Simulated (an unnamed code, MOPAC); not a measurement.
System: KCl (charge 0, singlet). SMILES: [Cl-].[K+]
Coordinates optimised at B3LYP-D3(BJ)/def2-TZVP (unnamed code):
```
K
Cl 1 2.7015
```
Charge 0, spin multiplicity 1.

Wanted: vertical ionisation energy to the doublet, in eV. Conventions: 6-31G* and kin with 6d, 5d where marked; open shells spin-unrestricted; non-relativistic; each state is the SCF solution reached for its charge and spin; no spin-orbit coupling. First-principles rows: single points at B3LYP-D3(BJ) geometries (unnamed code). Semi-empirical rows: differences of heats of formation at the shared geometry for vertical values.

```json
[
 {"species": "charge 1, doublet", "coefficient": "+1", "E at B3LYP/6-31G* (unnamed code), Eh": "-1059.85896", "E at PBE0/def2-TZVPD (unnamed code), Eh": "-1059.57362", "heat of formation at AM1 (MOPAC), kcal/mol": "155.24"},
 {"species": "charge 0, singlet", "coefficient": "-1", "E at B3LYP/6-31G* (unnamed code), Eh": "-1060.18166", "E at PBE0/def2-TZVPD (unnamed code), Eh": "-1059.89292", "heat of formation at AM1 (MOPAC), kcal/mol": "-44.78"}
]
```

 1 Eh = 27.2114 eV and 1 eV = 23.0605 kcal/mol.

Question: Compute it at each level from the table.

Answer: 
- B3LYP/6-31G*: the sum of coefficient times E is 0.32270 Eh, or 8.781 eV. Result: 8.78 eV.
- PBE0/def2-TZVPD: the sum of coefficient times E is 0.31930 Eh, or 8.689 eV. Result: 8.69 eV.
- AM1: the sum of coefficient times heat of formation is 200.02 kcal/mol, or 8.67 eV.
